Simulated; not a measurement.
Values are calculated unless marked as measured or tabulated.
Valence configurations of Bh I (all share [Rn]). Code: a radial shooting solver on a logarithmic mesh with Libxc functionals. Model: scalar-relativistic Kohn-Sham, SCAN, spin-polarised, spherical densities, finite nucleus; open shells are filled with parallel spins first (spin-orbit coupling, left out, can overturn this in heavy ions); meta-GGA in the generalised Kohn-Sham scheme; Fermi nuclear charge, rms radius 5.97 fm (estimated from 0.836 A^(1/3) + 0.57 fm). Energies are relative to 5f14 6d5 7s2; eigenvalues in eV for spin up.

| valence | E (eV) | moment (Bohr magnetons) | e(5f) | e(6d) | e(7p) | e(7s) |
|---|---|---|---|---|---|---|
| 5f14 6d5 7s2 | 0.000 | 5 | -36.405 | -5.490 | - | -8.175 |
| 5f14 6d5.5 7s1.5 | 1.592 | 5 | -35.722 | -5.070 | - | -7.971 |
| 5f14 6d6 7s1 | 3.012 | 5 | -35.070 | -4.682 | - | -7.779 |
| 5f14 6d5 7s1 7p1 | 3.842 | 7 | -38.181 | -7.218 | -2.611 | -9.640 |
| 5f14 6d7 | 8.428 | 3 | -33.964 | -3.900 | - | - |
| 5f13.5 6d5.5 7s2 | 17.012 | 5 | -39.419 | -5.854 | - | -8.220 |
| 5f13 6d5 7s2 7p1 | 38.114 | 7 | -46.091 | -9.216 | -2.757 | -10.397 |
| 5f12 6d6 7s2 7p1 | 78.415 | 7 | -52.311 | -10.104 | -2.723 | -10.548 |
| 5f12 6d5 7s2 7p2 | 83.889 | 9 | -56.155 | -13.220 | -3.763 | -12.507 |
| 5f12 6d3 7s2 7p4 | 108.52 | 7 | -64.182 | -18.970 | -5.586 | -16.643 |

NIST lists [Rn] 5f14 6d5 7s2 as the ground configuration; this level of theory agrees among the configurations tried. The energies are those of spherical high-spin densities, not of single terms.

Time and hardware: 10 timed runs behind this needed 0.31 to 1.4 s of wall time each (median 0.4 s), on one thread (processor not recorded).
